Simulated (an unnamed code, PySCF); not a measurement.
Stretching the Al1–H2 bond in AlH6N (SMILES N.[AlH3]) (multiplicity 1 held, fragments rigid). Energies count from the point at 1.597 Å.
Geometry at that point (charge 0, multiplicity 1):
```json
[
 {"atom": "Al", "x (Å)": "-0.6463", "y (Å)": "-0.1085", "z (Å)": "0.4767"},
 {"atom": "H", "x (Å)": "0.0671", "y (Å)": "-0.8154", "z (Å)": "1.7178"},
 {"atom": "H", "x (Å)": "-1.0928", "y (Å)": "1.4142", "z (Å)": "0.6527"},
 {"atom": "H", "x (Å)": "-1.5252", "y (Å)": "-1.0271", "z (Å)": "-0.4891"},
 {"atom": "N", "x (Å)": "1.0080", "y (Å)": "0.1692", "z (Å)": "-0.7435"},
 {"atom": "H", "x (Å)": "0.7469", "y (Å)": "0.6228", "z (Å)": "-1.6143"},
 {"atom": "H", "x (Å)": "1.4448", "y (Å)": "-0.7187", "z (Å)": "-0.9734"},
 {"atom": "H", "x (Å)": "1.7049", "y (Å)": "0.7502", "z (Å)": "-0.2863"}
]
```

```tsv
level	energy at R = 5.109 Å (kJ/mol)	cost
R-HF/3-21G	645.9	-
R-HF/6-31G*	636.7	-
U-HF/6-31G*	300.8	-
R-HF/cc-pV(T+d)Z	591.1	-
U-HF/cc-pV(T+d)Z	299.4	-
R-PBE/cc-pV(T+d)Z	430.7	×1
U-PBE/cc-pV(T+d)Z	357.2	-
R-r2SCAN/cc-pV(T+d)Z	464.4	×2
U-r2SCAN/cc-pV(T+d)Z	361.2	-
R-B3LYP/6-31G*	488.4	-
U-B3LYP/6-31G*	376.6	-
R-B3LYP/cc-pV(T+d)Z	470.9	×0.9
U-B3LYP/cc-pV(T+d)Z	377.1	-
R-wB97X-V/cc-pV(T+d)Z	565.1	×2
U-wB97X-V/cc-pV(T+d)Z	387.5	-
R-MP2/6-31G*	491.9	-
R-MP2/cc-pV(T+d)Z	519.9	-
U-MP2/cc-pV(T+d)Z	366.2	-
R-SCS-MP2/cc-pV(T+d)Z	505.2	-
U-SCS-MP2/cc-pV(T+d)Z	380.3	-
R-CCSD/cc-pV(T+d)Z	409.2	-
U-CCSD/cc-pV(T+d)Z	379.0	-
R-CCSD(T)/cc-pV(T+d)Z	306.6	×10
U-CCSD(T)/cc-pV(T+d)Z	379.2	-
CASSCF(2,2)/cc-pV(T+d)Z	334.1	-
SC-NEVPT2 on CASSCF(2,2)/cc-pV(T+d)Z	361.6	-
FIC-NEVPT4(SD) on CASSCF(2,2)/cc-pV(T+d)Z	376.1	-
FIC-MRCISD on CASSCF(2,2)/cc-pV(T+d)Z	371.8	-
FIC-MRCISD+Q on CASSCF(2,2)/cc-pV(T+d)Z	378.6	-
```

The rows run from 299.4 (U-HF/cc-pV(T+d)Z) to 645.9 kJ/mol (R-HF/3-21G). In cc-pV(T+d)Z the value moves U-HF 299.4, U-MP2 366.2, U-CCSD 379.0, U-CCSD(T) 379.2, a shift of 79.7 from U-HF to U-CCSD(T). The 4 U-functionals in cc-pV(T+d)Z without D3 or D4 span 30.3, from U-PBE to U-wB97X-V. At this distance R-CCSD ends too high (409.2) and R-CCSD(T) too low (306.6, against 378.6 kJ/mol from FIC-MRCISD+Q), which is a failure of coupled cluster on a closed-shell reference for a broken bond and not the bond's true energy.

R- and RO- levels are restricted; in cc, def2 and unpolarised 6-31G sets they are followed outwards from rest. Unrestricted levels (U-) break spin symmetry where that is lower. Active spaces are followed from a long bond inwards. Curves can end on different states.

Cores are frozen in the correlated methods. Rows in 3-21G, 6-31G* carry no dispersion term and start afresh at each structure (6-31G* with six Cartesian d functions). MP2/6-31G* freezes PySCF's default core.

Doubts at one or more of the structures used: a restricted determinant that unrestricted orbitals would lower (R-HF/3-21G, R-HF/6-31G*, R-HF/cc-pV(T+d)Z, R-PBE/cc-pV(T+d)Z, R-r2SCAN/cc-pV(T+d)Z, R-B3LYP/6-31G*, R-B3LYP/cc-pV(T+d)Z, R-wB97X-V/cc-pV(T+d)Z, R-MP2/6-31G*, R-MP2/cc-pV(T+d)Z, R-SCS-MP2/cc-pV(T+d)Z, R-CCSD/cc-pV(T+d)Z, R-CCSD(T)/cc-pV(T+d)Z); a spin-contaminated determinant (U-HF/6-31G*, U-HF/cc-pV(T+d)Z, U-PBE/cc-pV(T+d)Z, U-r2SCAN/cc-pV(T+d)Z, U-B3LYP/6-31G*, U-B3LYP/cc-pV(T+d)Z, U-wB97X-V/cc-pV(T+d)Z, U-MP2/cc-pV(T+d)Z, U-SCS-MP2/cc-pV(T+d)Z, U-CCSD/cc-pV(T+d)Z, U-CCSD(T)/cc-pV(T+d)Z); other coupled-cluster roots lie near (R-CCSD/cc-pV(T+d)Z, R-CCSD(T)/cc-pV(T+d)Z); T1 above 0.05 (R-CCSD/cc-pV(T+d)Z, R-CCSD(T)/cc-pV(T+d)Z).

The values were computed with the unnamed code; PySCF for 3-21G rows, 6-31G* rows.

Costs are rough ratios of core time to R-PBE/cc-pV(T+d)Z (about 3 s over the structures, on one shared machine); a dash marks a level with no comparable run of its own.
